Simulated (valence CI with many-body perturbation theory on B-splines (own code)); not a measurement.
# E1 line list for Rf²³⁺

Calculated by valence CI with perturbative core correlation (CI+MBPT): three valence electrons over a frozen Dirac-Fock core [Xe] 4f14 5d10, a basis of 7 s, 7 p, 7 d, 7 f, 4 g, 2 h functions for each j, with the one-electron correlation potential Σ1 (screened to all orders), the two-electron term Σ2, the three-electron term Σ3, Breit, model QED; selected single and double excitations, second order for the rest, scaled by the run's own slope (own B-spline code, finite nucleus).

No measured spectrum was set against this ion. As an estimate, terms of the open shell hold to a few per cent of their energy, and close levels can change places; configurations with another count of f electrons can be misplaced by thousands of cm⁻¹. Excitations out of the core, of the other parity, are not computed and may begin above about 131 eV (a cautious bound); beyond it only levels of the ground parity were kept, without lifetimes. The start configuration was taken from a lighter ion of the sequence.

Lines 201 to 250 of 525 in falling wavelength, among levels below 130.52 eV, chosen from the strongest by gf and those to the six lowest levels. Wavelengths and rates use the calculated energies, so an error of 2000 cm⁻¹ moves a line at 150.5 Å by 0.3 % and its rate by three times that or more. Electric multipoles are in the length gauge, E1 and E2 with the static RPA response of the core. Weak lines are less certain than strong ones. Lines between different terms over intervals too small for the method are left out, as are lines whose strength nearly cancels. The highest levels of a list are the least certain.

Levels are named by their leading jj configuration (3d3/2^4 stands for four electrons in 3d with j = 3/2), which in mixed levels can hold well under half, so a name can repeat and another be missing. Letters in brackets count levels of one name in rising energy.

| λ vac (Å) | Upper | Lower | A (s⁻¹) | S (a.u.) |
| --- | --- | --- | --- | --- |
| 150.5 | (5f7/2 6s 6p3/2) J=7/2 [a] | (5f7/2 6s^2) J=7/2 | 1.84e+09 | 2.48e-02 |
| 150.1 | (5f5/2^2 6p3/2) J=7/2 [a] | (5f5/2^2 6s) J=5/2 | 2.06e+10 | 2.75e-01 |
| 150.0 | (5f5/2^2 6p3/2) J=7/2 [b] | (5f5/2 5f7/2 6s) J=7/2 [a] | 3.29e+09 | 4.38e-02 |
| 150.0 | (5f7/2 6s 6p3/2) J=9/2 [a] | (5f7/2 6s^2) J=7/2 | 3.05e+09 | 5.08e-02 |
| 149.9 | (5f5/2 5f7/2 6p3/2) J=7/2 [b] | (5f5/2 5f7/2 6s) J=5/2 [b] | 2.75e+10 | 3.66e-01 |
| 149.8 | (5f7/2^2 6p3/2) J=9/2 [a] | (5f7/2^2 6s) J=11/2 | 1.20e+10 | 1.99e-01 |
| 149.8 | (5f5/2 5f7/2 6p3/2) J=9/2 [a] | (5f5/2 5f7/2 6s) J=7/2 [b] | 3.47e+09 | 5.76e-02 |
| 149.7 | (5f5/2 6s 6p3/2) J=3/2 [a] | (5f5/2 6s^2) J=5/2 | 3.40e+09 | 2.25e-02 |
| 149.7 | (5f7/2^2 6p3/2) J=9/2 [a] | (5f7/2^2 6s) J=7/2 | 1.15e+10 | 1.91e-01 |
| 149.6 | (5f5/2 5f7/2 6p3/2) J=5/2 [a] | (5f5/2 5f7/2 6s) J=5/2 [b] | 1.27e+10 | 1.25e-01 |
| 149.6 | (5f5/2 5f7/2 6p3/2) J=1/2 [a] | (5f5/2 5f7/2 6s) J=3/2 [b] | 2.32e+10 | 7.68e-02 |
| 149.5 | (5f5/2 6s 6p3/2) J=7/2 [b] | (5f7/2 6s^2) J=7/2 | 2.71e+09 | 3.58e-02 |
| 149.4 | (5f7/2^2 6p3/2) J=5/2 [a] | (5f7/2^2 6s) J=5/2 | 1.02e+10 | 1.01e-01 |
| 149.4 | (5f5/2 5f7/2 6p3/2) J=13/2 [a] | (5f5/2 5f7/2 6s) J=13/2 | 1.05e+10 | 2.41e-01 |
| 149.1 | (5f5/2 5f7/2 6p3/2) J=5/2 [d] | (5f7/2^2 6s) J=7/2 | 6.62e+09 | 6.49e-02 |
| 148.9 | (5f5/2 5f7/2 6p3/2) J=9/2 [a] | (5f5/2 5f7/2 6s) J=9/2 [b] | 3.74e+10 | 6.10e-01 |
| 148.8 | (5f5/2 5f7/2 6p3/2) J=3/2 [b] | (5f5/2 5f7/2 6s) J=1/2 | 2.24e+10 | 1.46e-01 |
| 148.8 | (5f7/2^2 6p3/2) J=13/2 | (5f7/2^2 6s) J=11/2 | 4.70e+10 | 1.07e+00 |
| 148.3 | (5f5/2^2 6p3/2) J=3/2 [b] | (5f5/2 5f7/2 6s) J=5/2 [b] | 6.57e+09 | 4.23e-02 |
| 148.3 | (5f5/2 5f7/2 6p3/2) J=11/2 [b] | (5f5/2 5f7/2 6s) J=13/2 | 4.70e+09 | 9.06e-02 |
| 148.2 | (5f5/2^2 6p3/2) J=3/2 [b] | (5f5/2 5f7/2 6s) J=3/2 [a] | 2.26e+10 | 1.45e-01 |
| 148.2 | (5f7/2^2 6p3/2) J=7/2 [a] | (5f7/2^2 6s) J=5/2 | 2.23e+10 | 2.86e-01 |
| 147.9 | (5f7/2^2 6p3/2) J=11/2 [a] | (5f7/2^2 6s) J=11/2 | 1.62e+10 | 3.10e-01 |
| 147.7 | (5f7/2 6s 6p3/2) J=5/2 [a] | (5f7/2 6s^2) J=7/2 | 1.88e+09 | 1.79e-02 |
| 147.6 | (5f5/2^2 6p3/2) J=7/2 [a] | (5f5/2^2 6s) J=9/2 | 2.41e+10 | 3.06e-01 |
| 147.6 | (5f5/2 5f7/2 6p3/2) J=7/2 [a] | (5f5/2 5f7/2 6s) J=7/2 [b] | 2.41e+10 | 3.06e-01 |
| 147.5 | (5f5/2 5f7/2 6p3/2) J=1/2 [a] | (5f5/2 5f7/2 6s) J=3/2 [a] | 7.82e+10 | 2.48e-01 |
| 147.4 | (5f7/2^2 6p3/2) J=9/2 [a] | (5f7/2^2 6s) J=9/2 | 2.22e+10 | 3.51e-01 |
| 147.4 | (5f5/2 5f7/2 6p3/2) J=13/2 [b] | (5f5/2 5f7/2 6s) J=11/2 [b] | 4.98e+10 | 1.10e+00 |
| 147.3 | (5f5/2^2 6p3/2) J=5/2 [a] | (5f5/2^2 6s) J=5/2 | 6.46e+09 | 6.12e-02 |
| 147.3 | (5f5/2 5f7/2 6p3/2) J=9/2 [a] | (5f5/2 5f7/2 6s) J=7/2 [a] | 2.87e+10 | 4.52e-01 |
| 147.3 | (5f5/2 5f7/2 6p3/2) J=11/2 [c] | (5f5/2 5f7/2 6s) J=11/2 [b] | 6.84e+10 | 1.29e+00 |
| 147.2 | (5f7/2^2 6p3/2) J=9/2 [b] | (5f7/2^2 6s) J=11/2 | 3.28e+09 | 5.16e-02 |
| 147.2 | (5f7/2^2 6p3/2) J=1/2 | (5f7/2^2 6s) J=3/2 | 9.16e+10 | 2.89e-01 |
| 147.2 | (5f7/2^2 6p3/2) J=13/2 | (5f7/2^2 6s) J=13/2 | 6.72e+10 | 1.48e+00 |
| 147.2 | (5f5/2^2 6p3/2) J=9/2 | (5f5/2^2 6s) J=9/2 | 6.86e+10 | 1.08e+00 |
| 147.2 | (5f5/2 5f7/2 6p3/2) J=3/2 [a] | (5f5/2 5f7/2 6s) J=5/2 [a] | 9.15e+10 | 5.75e-01 |
| 147.2 | (5f5/2 5f7/2 6p3/2) J=7/2 [b] | (5f5/2 5f7/2 6s) J=7/2 [b] | 3.33e+10 | 4.19e-01 |
| 147.1 | (5f5/2 5f7/2 6p3/2) J=7/2 [a] | (5f5/2 5f7/2 6s) J=5/2 [a] | 1.91e+10 | 2.40e-01 |
| 147.1 | (5f7/2^2 6p3/2) J=9/2 [b] | (5f7/2^2 6s) J=7/2 | 3.03e+10 | 4.75e-01 |
| 147.1 | (5f7/2^2 6p3/2) J=5/2 [a] | (5f7/2^2 6s) J=7/2 | 9.10e+10 | 8.57e-01 |
| 147.0 | (5f5/2 5f7/2 6p3/2) J=9/2 [a] | (5f5/2 5f7/2 6s) J=9/2 [a] | 2.34e+10 | 3.68e-01 |
| 146.9 | (5f5/2 6p1/2 6p3/2) J=5/2 [a] | (5f5/2 6s 6p1/2) J=3/2 | 1.84e+10 | 1.72e-01 |
| 146.8 | (5f5/2^2 6p3/2) J=3/2 [a] | (5f5/2^2 6s) J=5/2 | 2.02e+10 | 1.26e-01 |
| 146.8 | (5f5/2 5f7/2 6p3/2) J=5/2 [a] | (5f5/2 5f7/2 6s) J=7/2 [b] | 3.82e+10 | 3.58e-01 |
| 146.8 | (5f5/2 5f7/2 6p3/2) J=11/2 [a] | (5f5/2 5f7/2 6s) J=9/2 [a] | 6.14e+10 | 1.15e+00 |
| 146.8 | (5f5/2 5f7/2 6p3/2) J=9/2 [b] | (5f5/2 5f7/2 6s) J=7/2 [b] | 3.39e+09 | 5.28e-02 |
| 146.8 | (5f5/2 5f7/2 6p3/2) J=7/2 [a] | (5f5/2 5f7/2 6s) J=9/2 [b] | 1.52e+10 | 1.89e-01 |
| 146.7 | (5f7/2^2 6p3/2) J=11/2 [b] | (5f7/2^2 6s) J=11/2 | 6.81e+10 | 1.27e+00 |
| 146.6 | (5f5/2 5f7/2 6p3/2) J=3/2 [b] | (5f5/2 5f7/2 6s) J=3/2 [b] | 6.29e+09 | 3.92e-02 |

Cost: the run behind this needed 4.4 min (wall time) on one thread of Intel Xeon at 2.3 GHz. The host was shared with other jobs.
